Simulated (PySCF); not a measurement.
**What settings do to a single point of [CmO2]−**

The sound run of [CmO2]− (octet) uses PySCF 2.14.0, UKS PBE0, Cm Stuttgart RSC 1997 with ECP60, O def2-SVP; non-relativistic Hamiltonian with scalar-relativistic core potentials where named; density fitting; no spin-orbit coupling, grid (50, 194), threshold 1e-8 Eh and 55 cycles, at the relaxed geometry:

```xyz
3

Cm    0.0000    0.0000    0.0000
O     0.0000    0.0000    1.8667
O     0.0000    0.0000   -1.8667
```

There Cm1 has a Mulliken charge of -0.05 e and the dipole about the centre of mass is 0.00 D. Each run below changes one thing and starts from free metal ions and neutral atoms unless it says otherwise; with 55 cycles, smearing, a level shift and second-order steps follow where DIIS fails, and their cycles count. Energy shifts count from the sound run. On f atoms grids over 110 angular points are at least (60, 302).

```
       change    outcome  cycles  energy shift (eV)  largest force component (eV/Å)  charge on Cm1 (e)  dipole about the centre of mass (D)
grid (15, 26)  converged      16              -4.55                            5.84              -0.18                                 0.00
```

Problem. One further run converged with energy shift (eV) 0.18, largest force component (eV/Å) 1.78, charge on Cm1 (e) 0.02, dipole about the centre of mass (D) 0.00. Which change was it?
A. threshold 0.001
B. spin (2S) set to 8, limit 98 cycles
C. all coordinates × 1.05

Solution. C.

Problem. And the other changes listed?

Solution. 
```tsv
change	outcome	cycles	energy shift (eV)	largest force component (eV/Å)	charge on Cm1 (e)	dipole about the centre of mass (D)
spin (2S) set to 8, limit 98 cycles	refused	–	–	–	–	–
threshold 0.001	converged	11	0.0000	0.02	-0.05	0.00
```

Unsound on purpose, so not properties of the compound: grid (15, 26).

Started from ions, an open shell can land on another state than the sound run's, and that then enters the shifts.

Forces carry noise of the integration grid, about 0.01 to 0.03 eV/Å.

Open shells may have lower solutions than the one found.

Time and hardware: 5 of the runs behind this (PySCF; inputs of 3 atoms) took 3.4 to 14 s of wall time each (median 4.8 s), on 4 threads of AMD EPYC 7R43 (Zen 3). The hosts were shared, so the times are rough.
